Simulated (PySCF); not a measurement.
C4H3BrClF, SMILES C=C=C(Cl)[C@@H](Br)F.

Geometry optimised at B3LYP-D3(BJ)/def2-SVP. The structure was generated by enumeration; whether it is a known compound was not checked. One conformer was computed; it need not be the lowest.

Vertical ionisation energy (IE) and electron affinity (EA) in eV. Rows of orbital energies are one-electron estimates. Where ΔSCF, EOM or ADC give a negative EA the extra electron is unbound and the value depends on the basis.

```json
[
 {"level": "−ε(HOMO), −ε(LUMO), B3LYP/def2-TZVP (PySCF)", "IE": "(withheld)", "EA": "(withheld)"},
 {"level": "−ε(HOMO), −ε(LUMO), PBE/def2-TZVP (PySCF)", "IE": "6.53", "EA": "2.36"}
]
```

**Question.** Complete the blanks. (An estimate is asked for; the answer gives what the named calculation found.)

**Answer.** 
- −ε(HOMO), −ε(LUMO), B3LYP/def2-TZVP (PySCF), IE: 7.48
- −ε(HOMO), −ε(LUMO), B3LYP/def2-TZVP (PySCF), EA: 1.63
